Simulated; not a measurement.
A geometry optimisation was started from the structure below. [iminoborane]+ (intended: bonds B1–N2, B1–H3, N2–H4), positions of B1 and N2 exchanged.

```xyz
4

B     -0.6570    -0.0199    -0.0203
N      0.5817     0.0095     0.0169
H      1.7201     0.0342     0.0509
H     -1.6448    -0.0238    -0.0475
```
Charge +1, spin multiplicity 2.

Task: Where does a relaxation with frozen-core CCSD(T)/6-31G, unrestricted as run take it?

Result: After 8 energy evaluations the energy has fallen by 1.22 eV and it is the intended molecule with like atoms exchanged. The end point (C∞v): minimum.

Final geometry:
```xyz
4

B     -0.6275    -0.0111    -0.0184
N      0.7050     0.0129     0.0206
H      1.7263     0.0304     0.0507
H     -1.8038    -0.0322    -0.0528
```

At the end point <S²> of the reference = 0.77. This linear structure has bending modes that are not degenerate, as happens for one component of a Π or Δ state; one real determinant describes such a state only in part. The multiplicity was held at 2; other spin states were not compared, and one may lie lower. Bonds are judged by distance (1.2 times the sum of covalent radii, 1.32 for bridging hydrogen, 1.5 where pieces are held stiffly; atoms across a flat four-ring of two O, N, S or halogen bridges, and doubly bridged s-block atoms, are not joined).
